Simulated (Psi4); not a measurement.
C$_{2}$F$_{5}$ (SMILES F[C](F)C(F)(F)F), doublet, geometry from GFN2-xTB.

Input for Psi4:
```
memory 2 GB

molecule {
0 2
  F     1.33263497   -1.34508685   -0.09956568
  C     0.89342460   -0.10323390   -0.22295752
  F     1.69497119    0.76164160    0.37691203
  C    -0.59425481    0.11916949   -0.07500397
  F    -1.03231455   -0.08973964    1.18180137
  F    -0.91885164    1.36923302   -0.39550019
  F    -1.27588651   -0.70667185   -0.86500654
}

set basis sto-3g
set reference uhf

energy('mp2')
print_variables()
```

Task: What total energy does MP2/STO-3G in Psi4 give?

Result: -565.1208 Eh

Task: Give the number of basis functions at the level MP2/STO-3G.

Result: 35

These values belong to the state on which the SCF converged, which isn't shown to be the lowest.
